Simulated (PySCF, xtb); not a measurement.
B(F)3(OMe2) (C2H6BF3O), SMILES COC.FB(F)F (of its parts, which are bonded in the computed structure), neutral, multiplicity 1.

Harmonic wavenumbers (cm⁻¹) from xtb 6.7.1 with GFN2-xTB at its own minimum, in rising order: 57, 154, 189, 206, 232, 252, 292, 354, 432, 442, 444, 529, 806, 931, 1054, 1100, 1122, 1155, 1179, 1212, 1215, 1396, 1405, 1446, 1454, 1456, 1463, 2974, 2974, 2989, 2990, 3047, 3047.

Problem. What does PBE0-D3(BJ)/def2-SVP in PySCF give at its own minimum? (Estimate from the structure and the level; the computed values follow.)

Solution. 55, 134, 185, 227, 231, 280, 332, 368, 470, 501, 504, 632, 843, 971, 1111, 1157, 1207, 1207, 1279, 1312, 1342, 1438, 1454, 1457, 1471, 1481, 1488, 3064, 3068, 3169, 3172, 3231, 3231. Paired by order, the mean absolute difference is 64 cm⁻¹ and the zero-point energies are 57.2 and 60.1 kcal/mol.
